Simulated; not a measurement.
## Nudged elastic band run: CH8Ge

The input (input.yaml):

```yaml
crystal:
  periodic: [false, false, false]
  atoms:
    - { symbol: Ge, position_ang: [-0.212853, 0.579518, 0.1237] }
    - { symbol: C, position_ang: [-0.212632, 0.539932, 2.085462] }
    - { symbol: H, position_ang: [-1.231771, 0.462338, 2.466863] }
    - { symbol: H, position_ang: [0.357551, -0.315508, 2.450327] }
    - { symbol: H, position_ang: [0.236565, 1.449652, 2.486388] }
    - { symbol: H, position_ang: [1.22418, 0.688483, -0.411493] }
    - { symbol: H, position_ang: [-1.016234, 1.785832, -0.388823] }
    - { symbol: H, position_ang: [-0.847564, -0.703152, -0.437956] }
    - { symbol: H, position_ang: [1.363664, -3.60942, 0.939648] }
    - { symbol: H, position_ang: [1.578595, -3.781976, 1.634182] }
basis:
  gaussian: { orbitals: def2-SVP }
hamiltonian:
  xc: hf
neb:
  order_check: false
  images: 7
  f_tol: 0.03
  max_iterations: 60
  final_atoms:
    - { symbol: Ge, position_ang: [-0.08958125, -0.36606739, -1.26174948] }
    - { symbol: C, position_ang: [0.33637227, -0.21322642, 3.45376157] }
    - { symbol: H, position_ang: [-0.73235481, -0.18597551, 3.24192408] }
    - { symbol: H, position_ang: [0.4950684, -0.14695977, 4.52981434] }
    - { symbol: H, position_ang: [0.82596547, 0.62747584, 2.96234166] }
    - { symbol: H, position_ang: [1.21113514, 0.39488629, -0.97654802] }
    - { symbol: H, position_ang: [-1.26989087, 0.35769776, -0.60259533] }
    - { symbol: H, position_ang: [-0.31415818, -0.4346608, -2.77782114] }
    - { symbol: H, position_ang: [0.01987499, -1.7902881, -0.70275459] }
    - { symbol: H, position_ang: [0.75706982, -1.1471829, 3.0819249] }
  initial_path:
    images:
      - { positions_ang: [[-0.212853, 0.579518, 0.1237], [-0.212632, 0.539932, 2.085462], [-1.231771, 0.462338, 2.466863], [0.357551, -0.315508, 2.450327], [0.236565, 1.449652, 2.486388], [1.22418, 0.688483, -0.411493], [-1.016234, 1.785832, -0.388823], [-0.847564, -0.703152, -0.437956], [1.363664, -3.60942, 0.939648], [1.578595, -3.781976, 1.634182]] }
      - { positions_ang: [[-0.15595565, 0.43453589, 0.09235578], [-0.15891618, 0.40696115, 2.14116495], [-1.17588395, 0.27936563, 2.51872927], [0.45467289, -0.41775152, 2.50911797], [0.24313901, 1.3428014, 2.53391066], [1.28774643, 0.50478381, -0.43606872], [-0.93067934, 1.66034891, -0.42319716], [-0.82323264, -0.83849805, -0.45783529], [1.18549601, -3.11538024, 0.85250088], [1.3131144, -3.16146797, 1.61761966]] }
      - { positions_ang: [[-0.09905829, 0.28955378, 0.06101156], [-0.10520035, 0.2739903, 2.1968679], [-1.1199969, 0.09639326, 2.57059555], [0.55179479, -0.51999505, 2.56790895], [0.24971303, 1.2359508, 2.58143332], [1.35131286, 0.32108461, -0.46064444], [-0.84512469, 1.53486582, -0.45757133], [-0.79890128, -0.97384411, -0.47771458], [1.00732803, -2.62134048, 0.76535375], [1.04763381, -2.54095993, 1.60105733]] }
      - { positions_ang: [[-0.04216094, 0.14457167, 0.02966735], [-0.05148453, 0.14101945, 2.25257084], [-1.06410985, -0.08657911, 2.62246182], [0.64891668, -0.62223857, 2.62669992], [0.25628704, 1.12910019, 2.62895598], [1.4148793, 0.13738542, -0.48522016], [-0.75957003, 1.40938274, -0.49194549], [-0.77456992, -1.10919016, -0.49759388], [0.82916004, -2.12730071, 0.67820663], [0.78215321, -1.9204519, 1.58449499]] }
      - { positions_ang: [[0.01473641, -0.00041044, -0.00167687], [0.0022313, 0.0080486, 2.30827379], [-1.0082228, -0.26955148, 2.67432809], [0.74603857, -0.72448209, 2.68549089], [0.26286105, 1.02224959, 2.67647864], [1.47844573, -0.04631378, -0.50979588], [-0.67401538, 1.28389965, -0.52631966], [-0.75023856, -1.24453622, -0.51747317], [0.65099206, -1.63326095, 0.59105951], [0.51667262, -1.29994387, 1.56793266]] }
      - { positions_ang: [[-0.011343, -0.09182468, -0.31669502], [0.08576654, -0.04727016, 2.59464573], [-0.93925581, -0.24865749, 2.81622709], [0.68329603, -0.58010151, 3.14657175], [0.40363715, 0.92355615, 2.7479444], [1.41161808, 0.06398624, -0.62648392], [-0.82298425, 1.05234918, -0.54538857], [-0.64121846, -1.04206736, -1.08256016], [0.49321279, -1.67251774, 0.26760598], [0.57677192, -1.26175362, 1.94643072]] }
      - { positions_ang: [[-0.03742242, -0.18323891, -0.63171317], [0.16930178, -0.10258891, 2.88101768], [-0.87028881, -0.2277635, 2.95812609], [0.62055349, -0.43572093, 3.60765262], [0.54441326, 0.82486271, 2.81941015], [1.34479044, 0.17428626, -0.74317195], [-0.97195312, 0.8207987, -0.56445749], [-0.53219837, -0.83959851, -1.64764716], [0.33543353, -1.71177453, -0.05584754], [0.63687122, -1.22356338, 2.32492878]] }
      - { positions_ang: [[-0.06350183, -0.27465315, -0.94673132], [0.25283703, -0.15790767, 3.16738962], [-0.80132181, -0.20686951, 3.10002508], [0.55781094, -0.29134035, 4.06873348], [0.68518936, 0.72616928, 2.89087591], [1.27796279, 0.28458627, -0.85985999], [-1.120922, 0.58924823, -0.58352641], [-0.42317827, -0.63712965, -2.21273415], [0.17765426, -1.75103131, -0.37930106], [0.69697052, -1.18537314, 2.70342684]] }
      - { positions_ang: [[-0.08958125, -0.36606739, -1.26174948], [0.33637227, -0.21322642, 3.45376157], [-0.73235481, -0.18597551, 3.24192408], [0.4950684, -0.14695977, 4.52981434], [0.82596547, 0.62747584, 2.96234166], [1.21113514, 0.39488629, -0.97654802], [-1.26989087, 0.35769776, -0.60259533], [-0.31415818, -0.4346608, -2.77782114], [0.01987499, -1.7902881, -0.70275459], [0.75706982, -1.1471829, 3.0819249]] }
```

Command:

```bash
$ dft run input.yaml --threads 1 --pin off --max-ram 2048MiB --backend cpu --events-out ev --progress --plain --runs-dir out
```

Output, in part (warnings, iteration lines, the closing report on the highest movable image, with atoms numbered from 0):

```
NEB end point (image 0): max|allowed force component| = 9.086e-3 eV/Å (the criterion of neb.relax_end_points is 1.000e-2)
NEB end point (image 8): max|allowed force component| = 3.099e-2 eV/Å (the criterion of neb.relax_end_points is 1.000e-2)
NEB iter   1: max|band force component| = 8.706e0 eV/Å  barrier→ = 6.8245 eV  barrier← = 7.5153 eV  Δτ_max = 0.2000 Å  (267 SCF iters)
NEB iter   2: max|band force component| = 8.213e0 eV/Å  barrier→ = 3.9533 eV  barrier← = 4.6441 eV  Δτ_max = 0.2000 Å  (200 SCF iters)
NEB iter   3: max|band force component| = 2.694e0 eV/Å  barrier→ = 2.7991 eV  barrier← = 3.4899 eV  Δτ_max = 0.2000 Å  (200 SCF iters)
NEB iter   4: max|band force component| = 1.184e0 eV/Å  barrier→ = 3.5074 eV  barrier← = 4.1981 eV  Δτ_max = 0.2000 Å  (194 SCF iters)
NEB iter   5: max|band force component| = 1.038e0 eV/Å  barrier→ = 4.2663 eV  barrier← = 4.9570 eV  Δτ_max = 0.2000 Å  (198 SCF iters)
NEB iter   6: max|band force component| = 1.781e0 eV/Å  barrier→ = 4.5267 eV  barrier← = 5.2175 eV  Δτ_max = 0.0989 Å  (194 SCF iters)
NEB iter   7: max|band force component| = 1.190e0 eV/Å  barrier→ = 4.2929 eV  barrier← = 4.9836 eV  CI = image 4  Δτ_max = 0.2000 Å  (196 SCF iters)
NEB iter   8: max|band force component| = 1.493e0 eV/Å  barrier→ = 4.3958 eV  barrier← = 5.0865 eV  CI = image 4  Δτ_max = 0.1019 Å  (189 SCF iters)
NEB iter   9: max|band force component| = 1.465e0 eV/Å  barrier→ = 4.4310 eV  barrier← = 5.1218 eV  CI = image 4  Δτ_max = 0.1003 Å  (194 SCF iters)
NEB iter  10: max|band force component| = 1.067e0 eV/Å  barrier→ = 4.3236 eV  barrier← = 5.0143 eV  CI = image 4  Δτ_max = 0.1219 Å  (190 SCF iters)
NEB iter  11: max|band force component| = 4.378e-1 eV/Å  barrier→ = 4.2582 eV  barrier← = 4.9490 eV  CI = image 4  Δτ_max = 0.0813 Å  (194 SCF iters)
NEB iter  12: max|band force component| = 3.941e-1 eV/Å  barrier→ = 4.2172 eV  barrier← = 4.9080 eV  CI = image 4  Δτ_max = 0.1717 Å  (189 SCF iters)
NEB iter  13: max|band force component| = 3.126e-1 eV/Å  barrier→ = 4.1877 eV  barrier← = 4.8785 eV  CI = image 4  Δτ_max = 0.0745 Å  (192 SCF iters)
NEB iter  14: max|band force component| = 1.591e-1 eV/Å  barrier→ = 4.1679 eV  barrier← = 4.8587 eV  CI = image 4  Δτ_max = 0.1329 Å  (188 SCF iters)
NEB iter  15: max|band force component| = 5.496e-1 eV/Å  barrier→ = 4.1437 eV  barrier← = 4.8345 eV  CI = image 4  Δτ_max = 0.0672 Å  (195 SCF iters)
NEB iter  16: max|band force component| = 2.417e-1 eV/Å  barrier→ = 4.1329 eV  barrier← = 4.8237 eV  CI = image 4  Δτ_max = 0.1325 Å  (202 SCF iters)
NEB iter  17: max|band force component| = 2.427e-1 eV/Å  barrier→ = 4.1247 eV  barrier← = 4.8154 eV  CI = image 4  Δτ_max = 0.0671 Å  (201 SCF iters)
NEB iter  18: max|band force component| = 1.849e-1 eV/Å  barrier→ = 4.1198 eV  barrier← = 4.8106 eV  CI = image 4  Δτ_max = 0.0664 Å  (197 SCF iters)
NEB iter  19: max|band force component| = 2.003e-1 eV/Å  barrier→ = 4.1172 eV  barrier← = 4.8080 eV  CI = image 4  Δτ_max = 0.0333 Å  (203 SCF iters)
NEB iter  20: max|band force component| = 1.280e-1 eV/Å  barrier→ = 4.1163 eV  barrier← = 4.8070 eV  CI = image 4  Δτ_max = 0.0333 Å  (197 SCF iters)
NEB iter  21: max|band force component| = 1.272e-1 eV/Å  barrier→ = 4.1159 eV  barrier← = 4.8067 eV  CI = image 4  Δτ_max = 0.0665 Å  (192 SCF iters)
NEB iter  22: max|band force component| = 8.891e-2 eV/Å  barrier→ = 4.1157 eV  barrier← = 4.8065 eV  CI = image 4  Δτ_max = 0.0664 Å  (185 SCF iters)
NEB iter  23: max|band force component| = 4.954e-2 eV/Å  barrier→ = 4.1157 eV  barrier← = 4.8065 eV  CI = image 4  Δτ_max = 0.0672 Å  (167 SCF iters)
NEB iter  24: max|band force component| = 8.259e-1 eV/Å  barrier→ = 4.1157 eV  barrier← = 4.8065 eV  CI = image 4  Δτ_max = 0.0333 Å  (170 SCF iters)
NEB iter  25: max|band force component| = 3.970e-1 eV/Å  barrier→ = 4.1157 eV  barrier← = 4.8064 eV  CI = image 4  Δτ_max = 0.0655 Å  (167 SCF iters)
NEB iter  26: max|band force component| = 7.264e-2 eV/Å  barrier→ = 4.1157 eV  barrier← = 4.8064 eV  CI = image 4  Δτ_max = 0.0383 Å  (165 SCF iters)
NEB iter  27: max|band force component| = 6.516e-2 eV/Å  barrier→ = 4.1157 eV  barrier← = 4.8064 eV  CI = image 4  Δτ_max = 0.0332 Å  (158 SCF iters)
NEB iter  28: max|band force component| = 4.262e-2 eV/Å  barrier→ = 4.1157 eV  barrier← = 4.8064 eV  CI = image 4  Δτ_max = 0.0299 Å  (141 SCF iters)
NEB iter  29: max|band force component| = 2.645e-2 eV/Å  barrier→ = 4.1157 eV  barrier← = 4.8064 eV  CI = image 4  Δτ_max = 0.0000 Å  (352 SCF iters)
Total energy: -57617.56184518 eV, -2117.4063432242 hartree
Atom 0 at     0.089949    -0.217587    -0.014782 Å, force     0.001633     0.000596    -0.000777 eV/Å
Atom 1 at     0.005080    -0.089974     2.283713 Å, force    -0.002069    -0.000833    -0.002034 eV/Å
Atom 2 at    -1.075937     0.007449     2.383052 Å, force     0.000333     0.000458    -0.000193 eV/Å
Atom 3 at     0.371523    -0.756663     3.072399 Å, force     0.001043     0.000463    -0.000641 eV/Å
Atom 4 at     0.489839     0.880105     2.392635 Å, force     0.000364    -0.000211     0.000734 eV/Å
Atom 5 at     1.427803     0.115247    -0.672171 Å, force    -0.000769    -0.000102     0.000248 eV/Å
Atom 6 at    -0.672209     1.150076     0.060413 Å, force    -0.001101     0.001204     0.000800 eV/Å
Atom 7 at    -0.891441    -1.176761    -0.685238 Å, force     0.000735    -0.000410     0.000673 eV/Å
Atom 8 at     0.948834    -1.764851     0.674706 Å, force    -0.000923    -0.001041     0.001050 eV/Å
Atom 9 at     0.546060    -1.051341     1.453570 Å, force     0.000754    -0.000124     0.000139 eV/Å
Dipole moment:    -0.086558     0.153731     0.103133 e Å
```

The forces met the threshold. Neighbouring images differ by up to 3.9 eV, so the band resolves the path poorly. A vibrational analysis at the climbing image gives one clearly imaginary mode, 2222i cm⁻¹: a first-order saddle point. The orbitals stay closed-shell, which can raise the energy where a bond breaks towards radicals; this wasn't checked here.

Final band (atoms are numbered from 1 in the order of the input):

```
image  path coordinate (Å)  energy (eV)  Ge1–C2 (Å)  H9–H10 (Å)  Ge1–H9 (Å)
    0                 0.00         0.00        1.96        0.75        4.55
    1                 1.07         0.00        1.96        0.75        3.84
    2                 2.14         0.07        1.96        0.74        3.19
    3                 3.21         0.74        2.00        0.74        2.50
    4                 4.28         4.12        2.30        1.13        1.90
    5                 5.60         0.20        3.08        1.69        1.54
    6                 6.92        -0.63        3.86        2.42        1.53
    7                 8.24        -0.69        4.43        3.18        1.53
    8                 9.56        -0.69        4.74        3.91        1.53
```

Time of the run: 7.9 min on 1 thread of Arm Neoverse N1, on a shared host, peak memory 0.17 GiB.
